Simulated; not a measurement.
`B[CH](C)[GeH3]` and `B[CH]([GeH3])C=N` differ in one atom or group.

PBE0-D4/def2-TZVP geometries, multiplicity 1. Each molecule was computed in one conformer, which needn't be the lowest.

Scalar relativity is left out up to krypton.

```json
{"property": "LUMO energy (ωB97M-V/def2-TZVPP) / eV", "`B[CH](C)[GeH3]`": "0.93"}
{"property": "LUMO energy (PBE0/def2-TZVPP) / eV", "`B[CH](C)[GeH3]`": "-0.92"}
{"property": "HOMO–LUMO gap (PBE/def2-TZVPP) / eV", "`B[CH](C)[GeH3]`": "5.03"}
{"property": "HOMO energy (PBE/def2-TZVPP) / eV", "`B[CH](C)[GeH3]`": "-6.89"}
{"property": "HOMO energy (B3LYP/def2-TZVPP) / eV", "`B[CH](C)[GeH3]`": "-7.84"}
{"property": "HOMO energy (PBE0/def2-TZVPP) / eV", "`B[CH](C)[GeH3]`": "-8.05"}
```

Q: What does the change do to each property? (An estimate is asked.)

A: The calculation gave: 
```csv
property,`B[CH]([GeH3])C=N`,shift
LUMO energy (ωB97M-V/def2-TZVPP) / eV,0.63,-0.30
LUMO energy (PBE0/def2-TZVPP) / eV,-1.25,-0.33
HOMO–LUMO gap (PBE/def2-TZVPP) / eV,3.88,-1.15
HOMO energy (PBE/def2-TZVPP) / eV,-6.08,0.81
HOMO energy (B3LYP/def2-TZVPP) / eV,-7.33,0.51
HOMO energy (PBE0/def2-TZVPP) / eV,-7.57,0.48
```

With PBE0 the HOMO rises by 0.48 eV and the LUMO falls by 0.33 eV, so the gap narrows by about 0.81 eV. PBE moves the HOMO by 0.81 eV and ωB97M-V by 0.25 eV.

B3LYP here is the variant with VWN-RPA as its local correlation; programs differ in this.

Positive LUMOs are unbound, so they and the gaps depend on the basis.

Wall-clock times of runs on species here (13 atoms): PBE0-D4/def2-TZVPP single point (2 runs), 3.6 to 6.5 s each on 2 to 4 threads, plus one NVIDIA H100 GPU for one of the runs; PBE0-D4/def2-TZVP relaxation (2 runs), 33 to 43 s each on 2 to 4 threads, plus one NVIDIA H100 GPU for one of the runs. They ran on AMD EPYC 7R13 or Arm Neoverse V1. The hosts and some GPUs were shared, and the program was a development build.
